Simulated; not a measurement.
Values are calculated unless marked as measured or tabulated.
Species: Np LIX. Configuration: [Ar] 3d10 4s2 4p5 (the NIST ground configuration).

Code: a radial shooting solver on a logarithmic mesh with Libxc functionals. Model: scalar-relativistic Kohn-Sham, BLYP, spin-polarised, spherical densities, finite nucleus; open shells are filled with parallel spins first (spin-orbit coupling, left out, can overturn this in heavy ions); Fermi nuclear charge, rms radius 5.7436 fm.

Energy parts (eV):
part                       energy
total                  -708634.23
kinetic                 848578.95
electron-nucleus      -1670716.74
Hartree                 122959.67
exchange-correlation     -9456.11

Orbitals (lengths in bohr, moments of r in powers of bohr; r(max) is where P^2 peaks; r(90%) holds 90 % of the orbital's charge):
orbital  occ.  eigenvalue (eV)    r(max)  r(90%)       <r^4>
1s up       1        -122393.8  0.007972  0.0249   1.850e-07
1s down     1        -122392.3  0.007972  0.0249   1.850e-07
2s up       1        -25690.38   0.04749  0.0880  0.00002504
2s down     1        -25689.56   0.04749  0.0880  0.00002504
2p up       3        -21855.88   0.04067  0.0861  0.00002294
2p down     3        -21854.66   0.04068  0.0861  0.00002294
3s up       1        -8859.613    0.1336   0.210   0.0008295
3s down     1        -8858.384    0.1336   0.210   0.0008291
3p up       3        -7786.590    0.1361   0.219   0.0009701
3p down     3        -7785.214    0.1361   0.219   0.0009693
3d up       5        -6904.060    0.1109   0.205   0.0007228
3d down     5        -6902.772    0.1109   0.205   0.0007221
4s up       1        -4252.894    0.2824   0.404     0.01168
4s down     1        -4247.289    0.2823   0.404     0.01168
4p up       3        -3853.669    0.2962   0.426     0.01430
4p down     2        -3848.000    0.2962   0.426     0.01430
4d up       0        -3502.362    0.2896   0.428     0.01435
4d down     0        -3497.015    0.2895   0.428     0.01436
5s up       0        -2492.231    0.4996   0.673     0.09230
5s down     0        -2489.295    0.4998   0.673     0.09262

The highest occupied level is 4p down at -3848.0 eV. The electron density at the nucleus is 7.477e+06 e/bohr^3 (large components only). For comparison, the ionisation energy in NIST's Atomic Spectra Database is 3792 eV (theoretical). In exact Kohn-Sham theory the highest level is minus the ionisation energy; the functional's error, spin-orbit coupling or QED terms that a run lacks, the filling of open shells and the uncertainty of a tabulated value can all part the two. Summed over all electrons, <r^2> = 1.121 bohr^2, which gives a Langevin (diamagnetic) susceptibility term of -0.887 x 10^-6 cm^3/mol. The density falls to 0.001 e/bohr^3 at r = 0.78 bohr. The spin density at the nucleus is -59.41 e/bohr^3 (1s -55.18, 2s 16.93, 3s 12.57, 4s -33.73).

Time and hardware: the calculation behind this took 0.2 s of wall time on one thread (processor not recorded).
